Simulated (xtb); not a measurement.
xtb input (GFN2-xTB):

```bash
xtb mol.xyz --gfn 2 --ohess tight --chrg 0 --uhf 0
```
mol.xyz:
```
4

O      1.36276511    -0.18990370    -0.28138072
S      0.18401944    -0.02467635     0.51000731
F     -0.67916760     1.27895256    -0.15870848
F     -0.87906277    -1.13096249    -0.10481182
```

Output:

```
           -------------------------------------------------
          |                Calculation Setup                |
           -------------------------------------------------

           -------------------------------------------------
          |                 G F N 2 - x T B                 |
           -------------------------------------------------

        Reference                      10.1021/acs.jctc.8b01176
      * Hamiltonian:
        H0-scaling (s, p, d)           1.850000    2.230000    2.230000
        zeta-weighting                 0.500000
      * Dispersion:
        s8                             2.700000
        a1                             0.520000
        a2                             5.000000
        s9                             5.000000
      * Repulsion:
        kExp                           1.500000    1.000000
        rExp                           1.000000
      * Coulomb:
        alpha                          2.000000
        third order                    shell-resolved
        anisotropic                    true
        a3                             3.000000
        a5                             4.000000
        cn-shift                       1.200000
        cn-exp                         4.000000
        max-rad                        5.000000

          ...................................................
          :                      SETUP                      :
          :.................................................:
          :  # basis functions                  22          :
          :  # atomic orbitals                  21          :
          :  # shells                            9          :
          :  # electrons                        26          :
          :  max. iterations                   250          :
          :  Hamiltonian                  GFN2-xTB          :
          :  restarted?                      false          :
          :  GBSA solvation                  false          :
          :  PC potential                    false          :
          :  electronic temp.          300.0000000     K    :
          :  accuracy                    1.0000000          :
          :  -> integral cutoff          0.2500000E+02      :
          :  -> integral neglect         0.1000000E-07      :
          :  -> SCF convergence          0.1000000E-05 Eh   :
          :  -> wf. convergence          0.1000000E-03 e    :
          :  Broyden damping             0.4000000          :
          :  net charge                          0          :
          :  unpaired electrons                  0          :
          ...................................................

 iter      E             dE          RMSdq      gap      omega  full diag
   1    -16.8339910 -0.168340E+02  0.113E+01    6.45       0.0  T
   2    -16.8465462 -0.125552E-01  0.540E+00    5.88       1.0  T
   3    -16.8489084 -0.236217E-02  0.161E+00    5.70       1.0  T
   4    -16.8495992 -0.690815E-03  0.473E-01    5.83       1.0  T
   5    -16.8496235 -0.243144E-04  0.182E-01    5.84       1.0  T
   6    -16.8496314 -0.790669E-05  0.983E-02    5.85       1.0  T
[...]
                 x           y           z       tot (Debye)
 q only:        0.198       0.017       1.636
   full:        0.127       0.019       1.428       3.645
molecular quadrupole (traceless):
                xx          xy          yy          xz          yz          zz
 q only:       -3.589       0.211      -1.772       1.313      -0.046       5.362
  q+dip:       -3.982       0.246      -1.759       0.934       0.011       5.741
   full:       -4.012       0.302      -1.327       1.272      -0.043       5.339

           -------------------------------------------------
          |                Geometry Summary                 |
           -------------------------------------------------

      molecular mass/u    :       86.0609986
   center of mass at/Å    :       -0.0210863      -0.0128184       0.0765549
  moments of inertia/u·Å² :        0.6374277E+02   0.6420005E+02   0.1098229E+03
rotational constants/cm⁻¹ :        0.2644635E+00   0.2625798E+00   0.1534983E+00

 * 1 selected distances

     #   Z          #   Z                                           value/Å
     1   8 O        2  16 S                                       1.4098289 (max)

 * 1 distinct bonds (by element types)

   Z      Z             #   av. dist./Å        max./Å        min./Å
   8 O   16 S           1     1.4098289     1.4098289     1.4098289

           -------------------------------------------------
          |               Frequency Printout                |
           -------------------------------------------------
 projected vibrational frequencies (cm⁻¹)
eigval :       -0.00    -0.00    -0.00     0.00     0.00     0.00
eigval :      252.75   321.65   411.33   616.25   693.82  1303.79
 reduced masses (amu)
   1: 23.37   2: 22.55   3: 18.32   4: 23.49   5: 19.86   6: 19.56   7: 20.01   8: 18.67
   9: 21.19  10: 24.74  11: 24.98  12: 21.45
 IR intensities (km·mol⁻¹)
   1:  0.72   2:  2.49   3:  5.92   4:  1.05   5:  0.93   6:  6.42   7: 10.38   8: 16.04
   9: 69.16  10:360.17  11:354.01  12:383.45
 Raman intensities (Ä⁴*amu⁻¹)
   1:  0.00   2:  0.00   3:  0.00   4:  0.00   5:  0.00   6:  0.00   7:  0.00   8:  0.00
   9:  0.00  10:  0.00  11:  0.00  12:  0.00
 output can be read by thermo (or use thermo option).
 writing <g98.out> molden fake output.
 recommended (thermochemical) frequency scaling factor: 1.0
           -------------------------------------------------
          |             Thermodynamic Functions             |
           -------------------------------------------------

cs  symmetry found (for desy threshold:  0.10E+00) used in thermo

          ...................................................
          :                      SETUP                      :
          :.................................................:
          :  # frequencies                           6      :
          :  # imaginary freq.                       0      :
          :  linear?                             false      :
          :  only rotor calc.                    false      :
          :  symmetry                               cs      :
          :  rotational number                       1      :
          :  scaling factor                  1.0000000      :
Note: The following floating-point exceptions are signalling: IEEE_DENORMAL
normal termination of xtb
          :  rotor cutoff                   50.0000000 cm⁻¹ :
          :  imag. cutoff                  -20.0000000 cm⁻¹ :
          :.................................................:

    mode    ω/cm⁻¹     T·S(HO)/kcal·mol⁻¹    T·S(FR)/kcal·mol⁻¹   T·S(vib)
   ------------------------------------------------------------------------
       1    252.75    -0.51023 ( 99.85%)    -0.57628 (  0.15%)    -0.51033
   ------------------------------------------------------------------------

   temp. (K)  partition function   enthalpy   heat capacity  entropy
                                   cal/mol     cal/K/mol   cal/K/mol   J/K/mol
 298.15  VIB   2.28                  911.363      6.819      4.699
         ROT  0.512E+05              888.752      2.981     24.530
         INT  0.117E+06             1800.115      9.800     29.229
         TR   0.772E+27             1481.254      4.968     39.253
         TOT                        3281.3688    14.7682    68.4816   286.5271

       T/K    H(0)-H(T)+PV         H(T)/Eh          T*S/Eh         G(T)/Eh
   ------------------------------------------------------------------------
    298.15    0.522919E-02    0.134297E-01    0.325378E-01   -0.191081E-01
   ------------------------------------------------------------------------

         :::::::::::::::::::::::::::::::::::::::::::::::::::::
         ::                  THERMODYNAMIC                  ::
         :::::::::::::::::::::::::::::::::::::::::::::::::::::
         :: total free energy         -16.841588670494 Eh   ::
         ::.................................................::
         :: total energy              -16.822480531983 Eh   ::
         :: zero point energy           0.008200492405 Eh   ::
         :: G(RRHO) w/o ZPVE           -0.027308630915 Eh   ::
         :: G(RRHO) contrib.           -0.019108138511 Eh   ::
         :::::::::::::::::::::::::::::::::::::::::::::::::::::

optimized geometry written to: xtbopt.xyz

           -------------------------------------------------
          | TOTAL ENERGY              -16.822480531983 Eh   |
          | TOTAL ENTHALPY            -16.809050845517 Eh   |
          | TOTAL FREE ENERGY         -16.841588670494 Eh   |
          | GRADIENT NORM               0.000224773139 Eh/α |
          | HOMO-LUMO GAP               6.004105951483 eV   |
           -------------------------------------------------

------------------------------------------------------------------------
------------------------------------------------------------------------
 total:
 SCF:
 ANC optimizer:
 analytical hessian:
```
